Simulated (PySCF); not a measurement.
## Po³⁺ (polonium, charge +3) across methods

[Xe] 4f14 5d10 6s2 6p1, 2P determinant. Calculation: PySCF 2.14, in aug-cc-pVTZ-PP with ECP60MDF; a scalar-relativistic core potential.

```csv
method,E (hartree),mean ε 6s α (eV),mean ε 6s β (eV),mean ε 6p α (eV),Σ⟨r²⟩ (bohr²),⟨S²⟩
BP86,-236.0106,-44.043,-43.318,-30.538,37.53,0.751
LDA,-235.5375,-44.293,-43.647,-30.557,37.64,0.750
UHF,-234.87617,-48.536,-46.131,-34.513,37.86,0.755
PBE,-235.8904,-43.881,-43.122,-30.403,37.59,0.751
r2SCAN,-235.9677,-44.244,-43.217,-30.771,37.51,0.752
BHandHLYP,-235.7681,-46.593,-45.214,-32.675,37.69,0.752
PBEsol,-235.6542,-44.002,-43.224,-30.440,37.58,0.751
PBE0,-235.8701,-45.326,-44.185,-31.624,37.58,0.751
```

Q: Estimate the same row for PW91.

A: E (hartree) = -235.9732; mean ε 6s α (eV) = -43.984; mean ε 6s β (eV) = -43.227; mean ε 6p α (eV) = -30.483; Σ⟨r²⟩ (bohr²) = 37.58; ⟨S²⟩ = 0.751.

Energies and moments cover only the electrons outside the core potential. Spin-orbit coupling, absent here, splits the open shell strongly.
